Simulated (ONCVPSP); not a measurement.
**Pseudopotential generation for S: ONCV, BLYP, scalar-relativistic.**

ONCVPSP 4.0.1 input, shortened (lines: element, Z, core and valence counts, functional; n l f; lmax; l rc ep ncon nbas qcut; lloc lpopt rc5 dvloc0; l nproj debl; icmod fcfact rcfact), BLYP, scalar-relativistic:

```
  S 16.00    1    4  -106131      upf
    1    0    2.00
    2    0    2.00
    2    1    6.00
    3    0    2.00
    3    1    3.00
    1
    0    0.70    0.00    4    7   18.10
    1    0.85    0.00    4    8   19.10
    4    5    0.70    1.00
    0    2    3.40
    1    2    4.00
    3    4.25    1.55
```

**Question.** Does the generator finish with these settings?

**Answer.** Yes, a potential is produced and its reference levels are reproduced.

**Question.** Estimate the cutoffs (Ha) at which the residual kinetic energy of the hardest occupied pseudo-wave falls to 1 and 0.1 mHa per electron.

**Answer.** 131 Ha and 148 Ha.

**Question.** What does a ghost test show?

**Answer.** No bound ghost flagged; no localised positive-energy state flagged.

**Question.** Tests: 2s2 2p6 3s2 3p4; 2s2 2p6 3s2 3p2; 2s2 2p6 3s2 3p1; 2s1 2p6 3s2 3p4. Which has the largest error in its energy relative to the reference configuration, and how large is it?

**Answer.** 2s1 2p6 3s2 3p4, with -384 meV (all-electron minus pseudo) on +215.59 eV.

Timing: the ONCVPSP run behind this needed 2.2 s (wall time) on one thread (processor not recorded).
